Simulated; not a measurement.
Li2+, 1 electrons, occupied as 1s1 (the NIST ground configuration).

All-electron calculation, Dirac Kohn-Sham, exchange-only B88, spin-unpolarised, spherical densities, finite nucleus; Fermi nuclear charge, rms radius 2.444 fm. Program: a radial shooting solver on a logarithmic mesh with Libxc functionals.

Energy parts (hartree):
part                energy
total             -4.34235
kinetic            4.34340
electron-nucleus  -8.84103
Hartree            0.91465
exchange          -0.75936

Orbitals (lengths in bohr, moments of r in powers of bohr):
orbital  occ.  eigenvalue (hartree)  <1/r>  small-component weight
1s1/2       1              -3.61750  2.947                1.16e-04

The highest occupied level is 1s1/2 at -98.437 eV. The electron density at the nucleus is 8.479 e/bohr^3. The density falls to 0.001 e/bohr^3 at r = 1.55 bohr. Summed over all electrons, <r^2> = 0.3560 bohr^2, which gives a Langevin (diamagnetic) susceptibility term of -0.282 x 10^-6 cm^3/mol.

Cost: the calculation behind this took 0.02 s (wall time) on one thread (processor not recorded).
